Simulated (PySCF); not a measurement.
Job file and geometry (Å, from PBE0-D3(BJ)/def2-SVP) of an NMR shielding run on 4-methylbenzylamine (SMILES Cc1ccc(CN)cc1), GIAO CAM-B3LYP/pcSseg-1 NMR shielding, non-relativistic, gas phase (PySCF); density fitting, a coarse starting grid and PySCF grid level 2 are the driver's defaults:

```
{"job": {"kind": "nmr", "xc": "CAM-B3LYP", "basis": "pcSseg-1", "pop": false}, "charge": 0, "multiplicity": 1}
C      3.255355     0.484764     0.341738
C      1.793505     0.236120     0.104189
C      1.125426     0.810351    -0.983722
C     -0.222189     0.550960    -1.220359
C     -0.956303    -0.290652    -0.377624
C     -2.437540    -0.507972    -0.583987
N     -3.302886     0.446295     0.091779
C     -0.289023    -0.864800     0.709624
C      1.058501    -0.605757     0.946858
H      3.560768     1.476219    -0.022845
H      3.507729     0.420822     1.410120
H      3.874264    -0.261178    -0.184700
H      1.673847     1.471471    -1.660724
H     -0.715946     1.010614    -2.082159
H     -2.664764    -0.476530    -1.662027
H     -2.709474    -1.520773    -0.244416
H     -3.107956     0.431680     1.091970
H     -3.069701     1.390430    -0.212854
H     -0.835839    -1.531553     1.383555
H      1.553687    -1.070142     1.804398
```

Question: Write the output of this run.

Answer: 
```
coarse grid: 16576 points
cycle   1  E = -365.8576688804  dE =  1.531e+00  |g| = 4.017e-01  |ddm| = 4.191e+00
cycle   2  E = -365.8788827524  dE = -2.121e-02  |g| = 3.276e-01  |ddm| = 9.022e-01
cycle   3  E = -365.9013089543  dE = -2.243e-02  |g| = 5.390e-02  |ddm| = 2.692e-01
cycle   4  E = -365.9018117388  dE = -5.028e-04  |g| = 2.347e-02  |ddm| = 6.992e-02
cycle   5  E = -365.9019367645  dE = -1.250e-04  |g| = 5.123e-03  |ddm| = 3.071e-02
cycle   6  E = -365.9019423646  dE = -5.600e-06  |g| = 1.903e-03  |ddm| = 6.665e-03
final grid: 159752 points
cycle   7  E = -365.9764664264  dE = -3.393e-05  |g| = 4.921e-03  |ddm| = 3.314e-02
cycle   8  E = -365.9764661772  dE =  2.493e-07  |g| = 5.114e-03  |ddm| = 1.051e-02
cycle   9  E = -365.9764724877  dE = -6.311e-06  |g| = 7.347e-04  |ddm| = 4.928e-03
cycle  10  E = -365.9764726235  dE = -1.358e-07  |g| = 1.919e-04  |ddm| = 8.393e-04
cycle  11  E = -365.9764726330  dE = -9.470e-09  |g| = 6.319e-05  |ddm| = 2.753e-04
cycle  12  E = -365.9764726339  dE = -8.660e-10  |g| = 1.245e-05  |ddm| = 6.699e-05
converged SCF energy = -365.9764726339

GIAO shielding tensors (ppm)
atom      isotropic    diamagn.    paramagn.     s11        s22        s33       span
  0 C      160.232     241.786     -81.554    138.707    155.159    186.831     48.123
  1 C       36.732     262.641    -225.909    -73.186      8.678    174.705    247.891
  2 C       43.785     253.634    -209.849    -65.721     38.860    158.216    223.936
  3 C       45.719     254.059    -208.340    -62.816     39.929    160.044    222.860
  4 C       28.182     263.518    -235.336    -68.075    -20.671    173.293    241.368
  5 C      130.497     241.101    -110.604    115.197    127.078    149.215     34.018
  6 N      207.519     318.964    -111.445    184.817    206.587    231.152     46.335
  7 C       45.535     254.325    -208.790    -63.183     39.930    159.858    223.041
  8 C       43.573     253.994    -210.421    -66.130     38.972    157.878    224.008
  9 H       29.122      27.617       1.505     24.206     28.592     34.568     10.362
 10 H       29.121      27.752       1.369     24.206     28.606     34.552     10.346
 11 H       28.745      26.399       2.346     25.684     25.712     34.838      9.154
 12 H       24.082      32.899      -8.818     20.441     23.520     28.284      7.843
 13 H       24.149      33.571      -9.423     20.640     23.384     28.421      7.781
 14 H       27.843      29.053      -1.210     23.614     27.705     32.211      8.597
 15 H       27.836      29.084      -1.248     23.605     27.693     32.211      8.606
 16 H       31.035      32.934      -1.899     24.809     29.968     38.328     13.519
 17 H       31.030      32.783      -1.753     24.808     29.947     38.336     13.528
 18 H       24.148      33.849      -9.702     20.641     23.356     28.446      7.805
 19 H       24.079      33.229      -9.150     20.440     23.491     28.305      7.865
```

Question: Turn these shieldings into chemical shifts. Scale: 13C (182.45 ppm), 1H (31.33 ppm) vs TMS; 15N (267.29 ppm) vs NH3 (reference shieldings calculated alike).

Answer: Averaging equivalent atoms: C 4: 154.3; C 1: 145.7; C 2/8: 138.8; C 3/7: 136.8; C 5: 51.9; C 0: 22.2; N 6: 59.8; H 12/19: 7.25; H 13/18: 7.18; H 14/15: 3.49; H 9/10/11: 2.33; H 16/17: 0.30 ppm. Experimental scales use liquid or dissolved standards, which lie at an offset from isolated NH3 (liquid NH3: subtract about 20 ppm).

Size and cost of the density-fitted run: 208 basis functions, 45 s wall time on 1 thread of an Arm Neoverse V1, shared host.
